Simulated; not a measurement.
Species: La2+. Configuration: [Xe] 5d1.

Method: Dirac Kohn-Sham, LDA (Slater exchange, Perdew-Wang correlation), spin-unpolarised, spherical densities, finite nucleus; open shells fill j = l - 1/2 first; Fermi nuclear charge, rms radius 4.855 fm; computed with a radial shooting solver on a logarithmic mesh with Libxc functionals.

Energy parts (Ry):
total: -16980.1665
kinetic: 18165.4373
electron-nucleus: -41270.8340
Hartree: 6519.3871
exchange-correlation: -394.1569

Orbitals (lengths in bohr, moments of r in powers of bohr):
\begin{tabular}{lrrrr}
orbital & occ. & eigenvalue (Ry) & <r^2> & small-component weight \\ \hline
1s1/2 & 2 & -2843.518 & 0.0008551 & 4.44e-02 \\
2s1/2 & 2 & -453.3622 & 0.01358 & 9.60e-03 \\
2p1/2 & 2 & -427.8447 & 0.009968 & 9.65e-03 \\
2p3/2 & 4 & -397.5200 & 0.01123 & 9.09e-03 \\
3s1/2 & 2 & -97.67737 & 0.09311 & 2.92e-03 \\
3p1/2 & 2 & -86.89038 & 0.08786 & 2.86e-03 \\
3p3/2 & 4 & -80.98337 & 0.09552 & 2.71e-03 \\
3d3/2 & 4 & -62.00607 & 0.07856 & 2.59e-03 \\
3d5/2 & 6 & -60.74084 & 0.08074 & 2.55e-03 \\
4s1/2 & 2 & -20.44898 & 0.4837 & 8.99e-04 \\
4p1/2 & 2 & -16.47901 & 0.5181 & 8.35e-04 \\
4p3/2 & 4 & -15.21260 & 0.5607 & 7.83e-04 \\
4d3/2 & 4 & -8.69077 & 0.6746 & 6.42e-04 \\
4d5/2 & 6 & -8.47105 & 0.6918 & 6.28e-04 \\
5s1/2 & 2 & -3.79708 & 2.701 & 2.04e-04 \\
5p1/2 & 2 & -2.70678 & 3.404 & 1.63e-04 \\
5p3/2 & 4 & -2.51583 & 3.715 & 1.50e-04 \\
5d3/2 & 1 & -1.10029 & 7.580 & 7.50e-05 \\
5d5/2 & 0 & -1.08222 & 7.785 & 7.31e-05 \\
\end{tabular}

The highest occupied level is 5d3/2 at -14.970 eV. The electron density at the nucleus is 3.502e+05 e/bohr^3. For comparison, the ionisation energy in NIST's Atomic Spectra Database is 19.177 eV (measured). In exact Kohn-Sham theory the highest level is minus the ionisation energy, but local and semilocal functionals leave it too shallow, through self-interaction and a potential that decays too fast; potentials with the right tail come closer. The density falls to 0.001 e/bohr^3 at r = 3.92 bohr. Summed over all electrons, <r^2> = 47.38 bohr^2, which gives a Langevin (diamagnetic) susceptibility term of -37.5 x 10^-6 cm^3/mol.

Run on one thread of a shared host, so times are rough (Arm Neoverse V2): 0.12 s of CPU time, 0.12 s wall, 14 iterations on 2254 mesh points.

Beside tabulated values, note that spin-unpolarised runs miss the spin-polarisation part of the exchange energy of open shells.
